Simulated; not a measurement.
Ga+, 30 electrons, occupied as [Ar] 3d10 4s2 (the NIST ground configuration). Calculated with a radial shooting solver on a logarithmic mesh with Libxc functionals: Dirac Kohn-Sham, PBE, spin-unpolarised, spherical densities, finite nucleus; Fermi nuclear charge, rms radius 3.9973 fm.

Spin-orbit splittings of the eigenvalues, e(l+1/2) - e(l-1/2), with zeta = 2 splitting/(2l+1) and mean radii in bohr:

shell,occ.,splitting (eV),zeta (eV),<r> j=l-1/2,<r> j=l+1/2
2p,6,27.66,18.44,0.1883,0.1918
3p,6,3.625,2.416,0.6719,0.6827
3d,10,0.4623,0.1849,0.8039,0.8101
4p,0,0.1696,0.1131,2.834,2.874

Run time: the run behind this needed 0.09 s on one thread (processor not recorded).
